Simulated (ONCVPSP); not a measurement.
**LDA (Perdew-Wang 92) ONCV dataset for platinum (Pt), fully relativistic all-electron reference.**

```json
{
 "Element": "platinum (Pt)",
 "Generator": "ONCVPSP 4.0.1",
 "Type": "optimised norm-conserving Vanderbilt (ONCV)",
 "Functional": "LDA (Perdew-Wang 92)",
 "Relativity": "fully relativistic",
 "Frozen core": "[Xe] 4f14",
 "Valence charge": "10",
 "Reference configuration": "5d8 (charge +2)",
 "Partial waves": "s scattering state at 0.35 Ha: rc 1.25 bohr, ncon 3, nbas 6, qcut 6.4 1/bohr, 2 projectors, debl 0.9 Ha; p scattering state at 0.32 Ha: rc 1.45 bohr, ncon 4, nbas 7, qcut 6.7 1/bohr, 3 projectors, debl 0.5 Ha; 5d: rc 1.35 bohr, ncon 4, nbas 8, qcut 6.2 1/bohr, 1 projector",
 "Local potential": "polynomial inside 1.05 bohr (lpopt 5, dvloc0 4 Ha)",
 "Core correction": "Teter function fitted to the true core (icmod 2), fcfact 0.55"
}
```

Open shells are filled in proportion to 2j + 1.

All-electron outer shells of the reference configuration (LDA (PZ), scalar-relativistic, ld1.x):

```json
{"shell": "5d", "level (eV)": "-26.17", "outermost node (bohr)": "0.57", "outermost maximum (bohr)": "1.24"}
```

Question: Does the generator finish with these settings?

Answer: No. ONCVPSP 4.0.1 stopped with "ERROR pspot: first pseudo wave function has node, program will stop": the optimised pseudo-wave of the first projector has a node, so the radial equation cannot be inverted for a potential. It happened in the s channel.

Run time: the ONCVPSP run behind this lasted 0.44 s of wall time on one thread (processor not recorded).
